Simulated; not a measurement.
Born–Oppenheimer molecular dynamics of C$_{2}$H$_{6}$Cl$_{2}$Ga (11 atoms, charge 0, multiplicity 2). It starts at the highest image of a converged band, a first-order saddle point between two minima.

All numbers below come from an electronic-structure code, UKS PBE/def2-SVP.

* ensemble: NVE (velocity Verlet)
* time step: 0.5 fs
* steps asked: 200
* starting velocities drawn for: 100 K
* seed: 9318

First frame:

```xyz
11
Properties=species:S:1:pos:R:3
Ga 0.104 0.138 0.044
H 0.322 0.852 1.659
Cl 1.910 -0.858 -0.678
C -1.641 -0.024 -0.909
H -1.985 -1.048 -0.647
H -2.341 0.689 -0.429
C -1.538 0.178 -2.422
H -2.523 0.015 -2.910
H -1.214 1.206 -2.684
H -0.818 -0.524 -2.888
Cl -0.197 -0.345 2.593
```

What does the run give?

The run went to its last step.

```
steps done                                               : 200
time covered                                             : 100 fs
mean temperature over the second half                    : 167 K
spread of the potential energy over the second half      : 2.2 meV per atom
mean potential energy of the second half above the start : -7.1 meV per atom
```

The conserved energy stayed within 0.041 meV per atom of its start (net change 0.033 meV per atom), so the integration is sound. The kinetic energy rose, since the run started high on the potential surface and went downhill. It ends in pieces (C2H5ClGa + ClH), so much of that is their flight and rotation, not heat. A run of 0.1 ps of so small a system gives no equilibrium averages.

What happens to the structure?

Between its relaxed ends the band would form H2–Cl11 and break Ga1–H2, Ga1–Cl11. These pairs go: H2–Cl11 1.61 → 1.36 Å, Ga1–H2 1.78 → 2.70 Å, Ga1–Cl11 2.61 → 3.27 Å. In the last frame they stand as after the step (other bonds may differ from the relaxed reactants and products). It ends as C2H5ClGa + ClH. Pairs count as bonded within 1.25 times the sum of covalent radii (0.12 Å more for H–H). The details hang on the random start.

How do temperature and energy run in time?


```json
{"time (fs)": "0", "T (K)": "100", "potential energy less start (eV)": "0.000", "conserved less start (meV/atom)": "0.00"}
{"time (fs)": "3", "T (K)": "75", "potential energy less start (eV)": "0.029", "conserved less start (meV/atom)": "0.03"}
{"time (fs)": "6", "T (K)": "65", "potential energy less start (eV)": "0.040", "conserved less start (meV/atom)": "0.01"}
{"time (fs)": "9", "T (K)": "50", "potential energy less start (eV)": "0.058", "conserved less start (meV/atom)": "0.03"}
{"time (fs)": "12", "T (K)": "68", "potential energy less start (eV)": "0.037", "conserved less start (meV/atom)": "0.01"}
{"time (fs)": "15", "T (K)": "61", "potential energy less start (eV)": "0.045", "conserved less start (meV/atom)": "0.02"}
{"time (fs)": "18", "T (K)": "50", "potential energy less start (eV)": "0.059", "conserved less start (meV/atom)": "0.02"}
{"time (fs)": "21", "T (K)": "54", "potential energy less start (eV)": "0.054", "conserved less start (meV/atom)": "0.02"}
{"time (fs)": "24", "T (K)": "67", "potential energy less start (eV)": "0.039", "conserved less start (meV/atom)": "0.02"}
{"time (fs)": "27", "T (K)": "87", "potential energy less start (eV)": "0.015", "conserved less start (meV/atom)": "0.01"}
{"time (fs)": "30", "T (K)": "77", "potential energy less start (eV)": "0.027", "conserved less start (meV/atom)": "0.03"}
{"time (fs)": "33", "T (K)": "93", "potential energy less start (eV)": "0.009", "conserved less start (meV/atom)": "0.01"}
{"time (fs)": "36", "T (K)": "100", "potential energy less start (eV)": "0.001", "conserved less start (meV/atom)": "0.03"}
{"time (fs)": "39", "T (K)": "117", "potential energy less start (eV)": "-0.020", "conserved less start (meV/atom)": "0.00"}
{"time (fs)": "42", "T (K)": "100", "potential energy less start (eV)": "0.000", "conserved less start (meV/atom)": "0.03"}
{"time (fs)": "45", "T (K)": "110", "potential energy less start (eV)": "-0.011", "conserved less start (meV/atom)": "0.02"}
{"time (fs)": "48", "T (K)": "131", "potential energy less start (eV)": "-0.036", "conserved less start (meV/atom)": "0.02"}
{"time (fs)": "51", "T (K)": "139", "potential energy less start (eV)": "-0.045", "conserved less start (meV/atom)": "0.01"}
{"time (fs)": "54", "T (K)": "126", "potential energy less start (eV)": "-0.030", "conserved less start (meV/atom)": "0.02"}
{"time (fs)": "57", "T (K)": "144", "potential energy less start (eV)": "-0.051", "conserved less start (meV/atom)": "0.01"}
{"time (fs)": "60", "T (K)": "145", "potential energy less start (eV)": "-0.053", "conserved less start (meV/atom)": "0.01"}
{"time (fs)": "63", "T (K)": "151", "potential energy less start (eV)": "-0.059", "conserved less start (meV/atom)": "0.03"}
{"time (fs)": "66", "T (K)": "166", "potential energy less start (eV)": "-0.076", "conserved less start (meV/atom)": "0.00"}
{"time (fs)": "69", "T (K)": "150", "potential energy less start (eV)": "-0.058", "conserved less start (meV/atom)": "0.03"}
{"time (fs)": "72", "T (K)": "185", "potential energy less start (eV)": "-0.099", "conserved less start (meV/atom)": "-0.01"}
{"time (fs)": "75", "T (K)": "166", "potential energy less start (eV)": "-0.076", "conserved less start (meV/atom)": "0.03"}
{"time (fs)": "78", "T (K)": "187", "potential energy less start (eV)": "-0.101", "conserved less start (meV/atom)": "0.00"}
{"time (fs)": "81", "T (K)": "165", "potential energy less start (eV)": "-0.075", "conserved less start (meV/atom)": "0.04"}
{"time (fs)": "84", "T (K)": "195", "potential energy less start (eV)": "-0.110", "conserved less start (meV/atom)": "-0.01"}
{"time (fs)": "87", "T (K)": "182", "potential energy less start (eV)": "-0.096", "conserved less start (meV/atom)": "0.02"}
{"time (fs)": "90", "T (K)": "192", "potential energy less start (eV)": "-0.107", "conserved less start (meV/atom)": "0.01"}
{"time (fs)": "93", "T (K)": "179", "potential energy less start (eV)": "-0.092", "conserved less start (meV/atom)": "0.02"}
{"time (fs)": "96", "T (K)": "193", "potential energy less start (eV)": "-0.108", "conserved less start (meV/atom)": "0.00"}
{"time (fs)": "99", "T (K)": "181", "potential energy less start (eV)": "-0.093", "conserved less start (meV/atom)": "0.02"}
```

Time of the run: 6.9 min on 4 threads of Arm Neoverse V2, with other jobs on the host, peak memory 0.23 GiB.
